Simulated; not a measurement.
`[CH3][Ga]([F])[F]` + `C1=NCO[SiH2]1` → `[CH3][GaH][F]` + `FC1N=C[SiH2]O1`  (redistribution)

Gas-phase electronic energies from the program, PBE0-D4/def2-TZVP geometries. CCSD(T)/CBS is the MP2 limit (def2-TZVPP, def2-QZVPP) plus CCSD(T) − MP2 in def2-TZVPP, frozen cores. DFT in def2-TZVPP. For Ga outer-core shells are correlated without core-valence functions, which leaves a few kJ/mol of doubt a bond. Scalar relativity is left out up to krypton.

`[CH3][Ga]([F])[F]`:

Cartesian coordinates in Å:
```
C -0.215 -0.141 -0.920
Ga 0.217 0.134 0.946
F -0.761 1.049 2.068
F 1.642 -0.490 1.741
H 0.251 -1.057 -1.282
H -1.296 -0.196 -1.048
H 0.162 0.701 -1.504
```

`C1=NCO[SiH2]1`:

Z-matrix (Å, degrees):
```
C
N 1 1.439
O 1 1.416 2 113.3
H 1 1.096 2 108.2 3 -121.5
H 1 1.096 2 108.2 3 121.5
C 2 1.272 1 114.2 3 -0.0
Si 3 1.652 1 111.7 2 0.0
H 6 1.089 2 118.1 1 180.0
H 7 1.486 3 112.6 1 118.3
H 7 1.486 3 112.6 1 -118.4
```

`[CH3][GaH][F]`:

```xyz
7

C    -0.633   -0.318    0.605
Ga    0.578    0.388   -0.751
F     2.275    0.409   -0.260
H    -0.740   -1.397    0.469
H    -0.223   -0.142    1.601
H    -1.625    0.130    0.533
H     0.369    0.931   -2.197
```

`FC1N=C[SiH2]O1`:

```xyz
10

F     2.258    0.484    0.521
C     0.932    0.492    0.828
N     0.271    1.359   -0.129
C    -0.609    0.767   -0.828
Si   -0.707   -1.051   -0.339
O     0.463   -0.813    0.811
H     0.825    0.911    1.834
H    -1.141    1.346   -1.581
H    -1.985   -1.483    0.276
H    -0.307   -2.012   -1.394
```

```csv
level,ΔE (kJ/mol)
ωB97X-V,132.3
CCSD(T)/def2-TZVPP,140.1
```

Problem. What does CCSD(T)/CBS give? (Best estimate.)

Solution. Computed: +141.3 kJ/mol. The listed levels differ from it by -9.0, -1.2 kJ/mol.

Largest T1 diagnostic among the species: 0.014.

In def2-TZVPP, CCSD(T) changes the Hartree–Fock value by +5.7 kJ/mol (the triples alone add +0.0 kJ/mol) and MP2 changes it by +15.8 kJ/mol.

CCSD(T)/CBS has its own doubt, a few kJ/mol and more with outer-core shells, so smaller differences from it don't rank the levels.

Wall times of runs on species here (7 to 10 atoms): PBE0-D4/def2-TZVPP single point (4 runs), 1.3 to 3.3 s each; wB97X-V/def2-TZVPP single point (4 runs), 3.7 to 7.5 s each; MP2/def2-QZVPP single point (4 runs), 8 to 19 s each; PBE0-D4/def2-TZVP relaxation (4 runs), 11 to 33 s each; PBE0-D4/def2-TZVP vibrational analysis (2 runs), 39 to 89 s each; CCSD(T)/def2-TZVPP single point (4 runs), 24 s to 1.8 min each. They ran on 4 threads of Arm Neoverse V2 or Intel Xeon Platinum 8488C (where recorded). Some hosts were shared, so the times are rough. The program was a development build.
